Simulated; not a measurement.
Exchange energies: the exact (Fock) value of the Kohn-Sham orbitals and density-functional approximations, as 100 (|E| - |E exact|)/|E exact|, negative where the magnitude is too small. Species: Co4+ [Ar] 3d5; Yb [Xe] 4f14 6s2; Bh [Rn] 5f14 6d5 7s2; Bi3+ [Hg]. Method: non-relativistic Kohn-Sham, exchange-only LDA, spin-polarised, spherical densities, point nucleus; computed with a radial shooting solver on a logarithmic mesh with Libxc functionals. Every spin shell is full or empty, so the densities are truly spherical. Functionals are evaluated on that one density, not self-consistently.

functional,Co4+,Yb,Bh,Bi3+
exact (hartree),-56.5179,-275.620,-552.857,-365.185
LDA,-6.48,-3.78,-3.32,-3.75
revPBE,-0.20,+0.03,-0.26,-0.26
RPBE,-0.11,+0.07,-0.24,-0.23
PW91,-0.05,+0.34,+0.03,+0.04
OPTX,+0.56,+2.01,+2.23,+1.93
AM05,-5.81,-3.56,-3.18,-3.56
SOGGA,-2.93,-1.63,-1.60,-1.78
G96,+0.25,+0.74,+0.48,+0.46
TPSS,+0.04,-0.12,-0.49,-0.44
revTPSS,-0.69,-0.64,-0.88,-0.91
r2SCAN,-0.01,+0.05,-0.25,-0.19
MS2,-0.25,-0.39,-0.68,-0.67
Tao-Mo,-0.49,-0.56,-0.82,-0.84
TASK,-2.63,-1.78,-1.62,-1.79
MVS,-0.06,+0.25,+0.02,+0.07

Cost: 4 timed runs behind this took 0.29 to 0.81 s of wall time each, on one thread (processor not recorded).
